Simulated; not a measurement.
Question: Bh I, 107 electrons, occupied as [Rn] 5f14 6d5 7s2. Method: non-relativistic Kohn-Sham, PBE, spin-unpolarised, spherical densities, point nucleus; relativity is left out, which matters for an element this heavy; computed with a radial shooting solver on a logarithmic mesh with Libxc functionals. Some entries of the table are withheld. Estimate them.

| orbital | occ. | eigenvalue (hartree) | <r> (bohr) | r(max) (bohr) |
|---|---|---|---|---|
| 1s | 2 | -5051.939 | 0.01412 | 0.009379 |
| 2s | 2 | (1) | (2) | 0.05054 |
| 2p | 6 | -878.5789 | 0.04946 | 0.03904 |
| 3s | 2 | -239.3657 | 0.1446 | 0.1353 |
| 3p | 6 | -226.7475 | 0.1366 | 0.1264 |
| 3d | 10 | -203.1603 | 0.1177 | 0.09787 |
| 4s | 2 | -65.46097 | 0.3005 | 0.2894 |
| 4p | 6 | -59.32230 | 0.2978 | 0.2850 |
| 4d | 10 | -47.79404 | 0.2895 | 0.2709 |
| 4f | 14 | -31.58258 | 0.2686 | 0.2234 |
| 5s | 2 | -15.11301 | 0.5955 | 0.5723 |
| 5p | 6 | -12.49928 | 0.6121 | 0.5828 |
| 5d | 10 | -7.78720 | 0.6540 | 0.6062 |
| 6s | 2 | (3) | (4) | 1.191 |
| 5f | 14 | -1.92397 | 0.7878 | 0.6641 |
| 6p | 6 | -1.42064 | 1.435 | 1.281 |
| 6d | 5 | -0.26931 | 2.043 | 1.608 |
| 7s | 2 | -0.16398 | 3.732 | (5) |
| 7p | 0 | -0.05428 | 5.104 | (6) |

Answer: 
(1) 2s eigenvalue (hartree): -903.5152
(2) 2s <r> (bohr): 0.05876
(3) 6s eigenvalue (hartree): -2.21006
(4) 6s <r> (bohr): 1.301
(5) 7s r(max) (bohr): 3.140
(6) 7p r(max) (bohr): 4.044

Cost: the calculation behind this took 0.17 s of wall time on one thread (processor not recorded).
